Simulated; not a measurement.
Species: Sg IV. Configuration: [Rn] 5f13 6d3 7p1 (not the ground configuration). All-electron calculation, scalar-relativistic Kohn-Sham, PBE, spin-polarised, spherical densities, point nucleus; open shells are filled with parallel spins first (spin-orbit coupling, left out, can overturn this in heavy ions). Program: a radial shooting solver on a logarithmic mesh with Libxc functionals.

Unscreened Slater integrals over Kohn-Sham orbitals (hartree). They are taken over the spin-up orbitals.

integral      value
F0(7p,7p)   0.28712
F2(7p,7p)   0.15956
F0(7p,6d)   0.33763
F2(7p,6d)   0.13539
G1(7p,6d)  0.067640
G3(7p,6d)  0.055525
F0(7p,5f)   0.37075
F2(7p,5f)  0.065458
G2(7p,5f)  0.016815
G4(7p,5f)  0.015293
F0(7p,6p)   0.35520
F2(7p,6p)   0.10065
G0(7p,6p)  0.017883
G2(7p,6p)  0.025516
F0(6d,6d)   0.48305
F2(6d,6d)   0.26119
F4(6d,6d)   0.17599
F0(6d,5f)   0.59712
F2(6d,5f)   0.18446
F4(6d,5f)  0.093703
G1(6d,5f)  0.073343
G3(6d,5f)  0.062696
G5(6d,5f)  0.049620
F0(6d,6p)   0.55096
F2(6d,6p)   0.27238
G1(6d,6p)   0.30442
G3(6d,6p)   0.19238
F0(5f,5f)    1.0707
F2(5f,5f)   0.54138
F4(5f,5f)   0.35837
F6(5f,5f)   0.26519
F0(5f,6p)   0.78502
F2(5f,6p)   0.32573
G2(5f,6p)   0.17510
G4(5f,6p)   0.13576
F0(6p,6p)   0.67542
F2(6p,6p)   0.37130

Derived for the open shells (J is the average intra-shell exchange parameter used in DFT+U). 5f: F4/F2 = 0.662, F6/F2 = 0.490, J = (286 F2 + 195 F4 + 250 F6)/6435 = 0.04522 hartree. 6d: Racah B = F2/49 - 5 F4/441 = 0.003335 hartree, C = 35 F4/441 = 0.01397 hartree, C/B = 4.19, F4/F2 = 0.674, J = (F2 + F4)/14 = 0.03123 hartree. 7p: J = F2/5 = 0.03191 hartree.

Cost: the run behind this took 0.43 s (wall time) on one thread (processor not recorded).
